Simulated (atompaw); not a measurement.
mendelevium PAW (atompaw): all-electron and pseudo phase curves

| Quantity | Value |
| --- | --- |
| Element | mendelevium |
| Generator | atompaw 4.2.0.5 |
| Type | PAW |
| Functional | PBE |
| Relativity | scalar-relativistic |
| Frozen core | [Xe] 4f14 5d10 |
| Valence charge | 23 |
| Reference configuration | 5f13 6s2 6p6 6d0 7s0 7p0 (charge +2) |
| Partial waves | 6s (bound): rc 1.70 bohr; 7s (bound, empty): rc 1.90 bohr; 6p (bound): rc 2.55 bohr; 7p (bound, empty): rc 3.00 bohr; 6d (bound, empty): rc 3.00 bohr; 6d channel at -0.6 Ry: rc 3.00 bohr; 5f (bound): rc 1.00 bohr; 5f channel at -0.8 Ry: rc 1.00 bohr |
| Local potential | bessel scheme, radius 2.80 bohr |
| Core correction | smooth core density matched at 2.90 bohr |
| Augmentation charge | sinc compensation charge, radius 2.25 bohr; PAW radius 3.00 bohr; waves and projectors: custom rrkj vanderbiltortho |

The phase is arctan(r·u′/u) with u = r·R(r), unwrapped; energies in Ry, scanned from -8 to 5 Ry. A pole is an energy at which the radial function vanishes at the test radius. The pseudo phase is shifted by a multiple of π to meet the all-electron one at the reference energy, and phase errors are pseudo minus all-electron; the curves can meet again beyond the range given. Levels narrower than the energy grid can be missing from the lists of poles.

Task: For each channel, where are the poles, and over which energies does the pseudopotential scatter like the atom?

Result:

| channel | radius (bohr) | reference energy (Ry) | poles, all-electron | poles, pseudo | unbroken range about the reference energy with phases within 0.05 rad | phase error 1 Ry above the reference energy (rad) |
| --- | --- | --- | --- | --- | --- | --- |
| s | 3.01 | -1.17 | -5.66, 0.69 | -5.66, 0.70 | the whole range | +0.000 |
| p | 3.01 | -0.74 | -2.84, 2.59 | -2.84, 2.65 | the whole range | +0.004 |
| d | 3.01 | -0.95 | -0.20 | -0.20 | below 1.4 | +0.001 |
| f | 3.01 | -1.49 | -1.46, 2.71 | -1.46, 2.87 | below 4.0 | +0.000 |

Phases in the s channel:

```
E (Ry)  all-electron  pseudo
 -8.00         1.437   1.437
 -7.52         1.431   1.431
 -7.04         1.424   1.424
 -6.56         1.415   1.415
 -6.08         1.401   1.401
 -5.60        -1.683  -1.683
 -5.12        -1.744  -1.744
 -4.64        -1.762  -1.762
 -4.16        -1.782  -1.782
 -3.68        -1.808  -1.808
 -3.20        -1.844  -1.844
 -2.72        -1.900  -1.900
 -2.24        -2.003  -2.003
 -1.76        -2.250  -2.250
 -1.28        -3.124  -3.124
 -0.80        -4.196  -4.196
 -0.32        -4.510  -4.510
  0.16        -4.635  -4.634
  0.64        -4.706  -4.706
  1.12        -4.758  -4.758
  1.60        -4.805  -4.804
  2.08        -4.855  -4.854
  2.56        -4.921  -4.919
  3.04        -5.030  -5.028
  3.52        -5.276  -5.276
  4.00        -6.125  -6.155
  4.48        -7.211  -7.239
  4.96        -7.534  -7.550
```

Run time: the atompaw run behind this took 11 s of wall time on one thread (processor not recorded).
